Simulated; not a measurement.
**One elementary step**

Start structure (SnN$_{2}$H$_{6}$, singlet), relaxed at PBE0-D4/def2-TZVP:

```
9
angstrom
Sn -0.3845 0.1818 0.5625
N 1.5189 -0.4975 0.3461
N -1.3386 0.0234 -1.2136
H -1.0627 -0.7963 -1.7394
H -0.4989 1.8343 0.9985
H -1.1089 -0.8799 1.6817
H 2.1718 0.1827 -0.0204
H 1.9153 -0.8780 1.1959
H -1.2126 0.8296 -1.8113
```

The step: SnN₂H₆ ([NH2][SnH2][NH2]) → SnNH₃ ([NH][SnH2]) + NH₃ (still joined by a long Sn–N bond); bonds formed: N2–H4; bonds broken: N3–H4; bonds weakened to dative contacts: Sn1–N2. Computed with an electronic-structure code (basis: def2-TZVPP and def2-QZVPP); correlated methods freeze the cores. Filled d shells of the heavier atoms are correlated. Core potentials replace the inner electrons of the atoms past krypton. The def2 sets are not built for correlating such inner shells, so the correlated values are less sure here. Extrapolation: Hartree–Fock as exp(−7.88 √X), correlation as X^−2.97. Energies below are by CCSD(T) at an estimated basis limit (MP2 extrapolated from triple and quadruple zeta, plus CCSD(T) − MP2 in triple zeta).

(1) What are the electronic barrier and the energy of the step, from the start structure to the end structure? (An estimate is asked for; the value comes from the calculation.)

The T1 diagnostic stays at or below 0.021.

## Answers

(1) Computed: Barrier 45.51 kcal/mol; step energy 37.77 kcal/mol (uphill); reverse barrier, their difference, 7.74 kcal/mol. Barrier and step energy count from the start structure, the reverse barrier from the end structure.

The saddle point: One imaginary mode of 1147i cm⁻¹.
| pair | start (Å) | saddle (Å) | end (Å) |
| --- | --- | --- | --- |
| N2–H4 | 3.33 | 1.20 | 1.02 |
| Sn1–N2 | 2.03 | 2.19 | 2.41 |
| N3–H4 | 1.01 | 1.47 | 2.87 |

Zero-point energy (harmonic, PBE0-D4): ZPE is 40.17 kcal/mol at the start and 37.83 kcal/mol at the saddle, so the barrier goes from 45.51 to 43.16 kcal/mol.

First-order rate constant out of the start structure at 698 K by transition-state theory, with harmonic vibrational free energies alone and no tunnelling: ΔA‡ = 46.60 kcal/mol, so k = (kB T/h) exp(−ΔA‡/kB T) ≈ 10^-1 s⁻¹ (an order of magnitude at best: rotation, the number of equivalent paths and anharmonicity are left out).

Labels in which every atom is bracketed show which atoms are joined, not bond orders.

For scale, one of the runs: CCSD(T)/def2-TZVPP, 196 basis functions, launched by `dft run in.yaml --threads 4 --pin off --events-out ev --progress --plain --max-ram 9574MiB`. The run took 78 s on 4 CPU threads of an Intel Xeon (shared host), with 2.6 GiB of host memory at its peak.
